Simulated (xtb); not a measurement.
xtb input (GFN2-xTB):

```bash
xtb mol.xyz --gfn 2 --sp --chrg 0 --uhf 0
```
mol.xyz:
```
3

La    -0.00000000    -0.00000000    -0.30040732
O      0.00000000     0.00000000     1.79613425
H      0.00000000     0.00000000     2.75414332
```

Output:

```
           -------------------------------------------------
          |                Calculation Setup                |
           -------------------------------------------------

           -------------------------------------------------
          |                 G F N 2 - x T B                 |
           -------------------------------------------------

        Reference                      10.1021/acs.jctc.8b01176
      * Hamiltonian:
        H0-scaling (s, p, d)           1.850000    2.230000    2.230000
        zeta-weighting                 0.500000
      * Dispersion:
        s8                             2.700000
        a1                             0.520000
        a2                             5.000000
        s9                             5.000000
      * Repulsion:
        kExp                           1.500000    1.000000
        rExp                           1.000000
      * Coulomb:
        alpha                          2.000000
        third order                    shell-resolved
        anisotropic                    true
        a3                             3.000000
        a5                             4.000000
        cn-shift                       1.200000
        cn-exp                         4.000000
        max-rad                        5.000000

          ...................................................
          :                      SETUP                      :
          :.................................................:
          :  # basis functions                  15          :
          :  # atomic orbitals                  14          :
          :  # shells                            6          :
          :  # electrons                        10          :
          :  max. iterations                   250          :
          :  Hamiltonian                  GFN2-xTB          :
          :  restarted?                      false          :
          :  GBSA solvation                  false          :
          :  PC potential                    false          :
          :  electronic temp.          300.0000000     K    :
          :  accuracy                    1.0000000          :
          :  -> integral cutoff          0.2500000E+02      :
          :  -> integral neglect         0.1000000E-07      :
          :  -> SCF convergence          0.1000000E-05 Eh   :
          :  -> wf. convergence          0.1000000E-03 e    :
          :  Broyden damping             0.4000000          :
          :  net charge                          0          :
          :  unpaired electrons                  0          :
          ...................................................

 iter      E             dE          RMSdq      gap      omega  full diag
   1      0.9190958  0.919096E+00  0.447E+01    0.00       0.0  T
   2     -3.3386721 -0.425777E+01  0.266E+01    1.91       1.0  T
   3     -5.6009114 -0.226224E+01  0.210E+01    0.38       1.0  T
   4     -5.6523857 -0.514743E-01  0.181E+01    0.58       1.0  T
   5     -5.6816870 -0.293012E-01  0.160E+01    0.77       1.0  T
   6     -5.7091350 -0.274480E-01  0.141E+01    1.10       1.0  T
   7     -5.7238477 -0.147127E-01  0.146E+01    1.46       1.0  T
   8     -5.7908334 -0.669857E-01  0.320E+01    2.51       1.0  T
   9     -5.7975283 -0.669498E-02  0.157E+01    2.64       1.0  T
  10     -5.7974653  0.630941E-04  0.172E+01    2.59       1.0  T
  11     -5.7972524  0.212826E-03  0.175E+01    2.67       1.0  T
  12     -5.8045513 -0.729885E-02  0.669E+00    2.28       1.0  T
  13     -5.8080587 -0.350741E-02  0.258E+00    2.10       1.0  T
  14     -5.8083369 -0.278217E-03  0.274E+00    2.10       1.0  T
  15     -5.8087207 -0.383771E-03  0.169E+00    2.09       1.0  T
  16     -5.8088284 -0.107685E-03  0.357E-01    2.09       1.0  T
  17     -5.8088329 -0.458245E-05  0.980E-02    2.08       1.0  T
  18     -5.8088341 -0.114737E-05  0.290E-02    2.08       2.0  T
  19     -5.8088342 -0.146786E-06  0.989E-03    2.08       5.8  T
  20     -5.8088342 -0.164633E-07  0.409E-03    2.08      14.1  T
  21     -5.8088343 -0.107466E-07  0.351E-03    2.08      16.5  T
  22     -5.8088343 -0.153322E-08  0.106E-03    2.08      54.7  T
  23     -5.8088343 -0.197500E-09  0.285E-04    2.08     202.6  T
  24     -5.8088343 -0.132374E-10  0.625E-05    2.08     923.5  T

   *** convergence criteria satisfied after 24 iterations ***

         #    Occupation            Energy/Eh            Energy/eV
      -------------------------------------------------------------
         1        2.0000           -0.6008131             -16.3490
         2        2.0000           -0.4786807             -13.0256
         3        2.0000           -0.3718619             -10.1189
         4        2.0000           -0.3414847              -9.2923
         5        2.0000           -0.3414847              -9.2923 (HOMO)
         6                         -0.2649875              -7.2107 (LUMO)
         7                         -0.2649875              -7.2107
         8                         -0.2626346              -7.1467
         9                         -0.2626346              -7.1467
        10                         -0.2524825              -6.8704
       ...                                ...                  ...
        14                          0.4004626              10.8971
      -------------------------------------------------------------
                  HL-Gap            0.0764971 Eh            2.0816 eV
             Fermi-level           -0.3032361 Eh           -8.2515 eV

 SCC (total)                   0 d,  0 h,  0 min,  0.005 sec
 SCC setup                      ...        0 min,  0.000 sec (  2.677%)
 Dispersion                     ...        0 min,  0.000 sec (  1.032%)
 classical contributions        ...        0 min,  0.000 sec (  0.524%)
 integral evaluation            ...        0 min,  0.001 sec ( 11.744%)
 iterations                     ...        0 min,  0.004 sec ( 70.736%)
 molecular gradient             ...        0 min,  0.001 sec ( 11.110%)
 printout                       ...        0 min,  0.000 sec (  1.870%)

         :::::::::::::::::::::::::::::::::::::::::::::::::::::
         ::                     SUMMARY                     ::
         :::::::::::::::::::::::::::::::::::::::::::::::::::::
         :: total energy              -5.788297604089 Eh    ::
         :: gradient norm              0.010826141986 Eh/a0 ::
         :: HOMO-LUMO gap              2.081593353763 eV    ::
         ::.................................................::
         :: SCC energy                -5.808834267567 Eh    ::
         :: -> isotropic ES            0.041924130640 Eh    ::
         :: -> anisotropic ES         -0.004611334564 Eh    ::
         :: -> anisotropic XC         -0.006137979949 Eh    ::
         :: -> dispersion             -0.001460939098 Eh    ::
         :: repulsion energy           0.020536663478 Eh    ::
         :: add. restraining           0.000000000000 Eh    ::
         :: total charge               0.000000000000 e     ::
         :::::::::::::::::::::::::::::::::::::::::::::::::::::

           -------------------------------------------------
          |                Property Printout                |
           -------------------------------------------------

    * Orbital Energies and Occupations

         #    Occupation            Energy/Eh            Energy/eV
      -------------------------------------------------------------
         1        2.0000           -0.6008131             -16.3490
         2        2.0000           -0.4786807             -13.0256
         3        2.0000           -0.3718619             -10.1189
         4        2.0000           -0.3414847              -9.2923
         5        2.0000           -0.3414847              -9.2923 (HOMO)
Note: The following floating-point exceptions are signalling: IEEE_UNDERFLOW_FLAG IEEE_DENORMAL
normal termination of xtb
         6                         -0.2649875              -7.2107 (LUMO)
         7                         -0.2649875              -7.2107
         8                         -0.2626346              -7.1467
         9                         -0.2626346              -7.1467
        10                         -0.2524825              -6.8704
        11                          0.0421695               1.1475
        12                          0.0421695               1.1475
        13                          0.1731839               4.7126
        14                          0.4004626              10.8971
      -------------------------------------------------------------
                  HL-Gap            0.0764971 Eh            2.0816 eV
             Fermi-level           -0.3032361 Eh           -8.2515 eV

     #   Z          covCN         q      C6AA      α(0)
     1  57 La       0.698     0.516  3701.807   205.713
     2   8 O        1.481    -0.735    28.821     7.238
     3   1 H        0.828     0.219     1.018     1.582

 Mol. C6AA /au·bohr⁶  :       4328.001073
 Mol. C8AA /au·bohr⁸  :    1012945.450434
 Mol. α(0) /au        :        214.532707

Wiberg/Mayer (AO) data.
largest (>0.10) Wiberg bond orders for each atom

 ---------------------------------------------------------------------------
     #   Z sym  total        # sym  WBO       # sym  WBO       # sym  WBO
 ---------------------------------------------------------------------------
     1  57 La   0.911 --     2 O    0.867
     2   8 O    1.774 --     3 H    0.907     1 La   0.867
     3   1 H    0.952 --     2 O    0.907
 ---------------------------------------------------------------------------

Topologies differ in total number of bonds
Writing topology from bond orders to xtbtopo.mol

molecular dipole:
                 x           y           z       tot (Debye)
 q only:        0.000       0.000      -1.646
   full:        0.000       0.000      -0.629       1.599
molecular quadrupole (traceless):
                xx          xy          yy          xz          yz          zz
 q only:        1.180       0.000       1.180       0.000       0.000      -2.360
  q+dip:        0.775       0.000       0.775       0.000       0.000      -1.550
   full:        1.768       0.000       1.768      -0.000       0.000      -3.535

           -------------------------------------------------
          | TOTAL ENERGY               -5.788297604089 Eh   |
          | GRADIENT NORM               0.010826141986 Eh/α |
          | HOMO-LUMO GAP               2.081593353763 eV   |
           -------------------------------------------------

------------------------------------------------------------------------
------------------------------------------------------------------------
 total:
 SCF:
```
